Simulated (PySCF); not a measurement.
**At (astatine, neutral): r2SCANh calculation**

Configuration: [Xe] 4f14 5d10 6s2 6p4 7s1, high-spin 4P determinant (an excited configuration). All numbers are calculated (PySCF 2.14, a scalar-relativistic core potential, in aug-cc-pVQZ-PP with one added diffuse shell each of s, p, d, f, g type with ECP60MDF (8s8p6d4f3g, 117 functions)).

```json
{"Total energy": "-262.3395 hartree", "One-electron energy": "-451.1737 hartree", "Hartree (Coulomb) energy": "208.2200 hartree", "Exchange-correlation energy": "-19.3859 hartree", "⟨S²⟩": "3.7554", "⟨L²⟩": "2.086", "Sum of ⟨r⟩": "38.24 bohr", "Sum of ⟨r²⟩": "96.95 bohr²", "Traceless quadrupole moment −½Σ⟨3z² − r²⟩ along its main axis": "0.378 e·bohr²", "Time after the integrals": "about 14 core-seconds"}
```

```
shell  electrons  mean orbital energy (hartree)  spread (hartree)  rms radius, mean of both spins (bohr)
 5s α          1                       -7.21188                 0                                  0.848
 5s β          1                       -7.20209                 0                                  0.848
 5p α          3                       -4.65343           0.02187                                  0.958
 5p β          3                       -4.64670           0.01571                                  0.958
 5d α          5                       -1.67757           0.02574                                   1.21
 5d β          5                       -1.66607           0.01676                                   1.21
 6s α          1                       -0.91863                 0                                   2.06
 6s β          1                       -0.83830                 0                                   2.06
 6p α          3                       -0.41252           0.04753                                   2.67
 6p β          1                       -0.35433                 0                                   2.67
 7s α          1                       -0.08906                 0                                   6.20
```

Energies and moments cover only the electrons outside the core potential. Spin-orbit coupling is strong in this species (close to jj coupling), so the high-spin LS determinant is a model state, not a physical level. The outer electron is Rydberg-like, and this basis confines it to a smaller radius and binds it less than a complete one would.
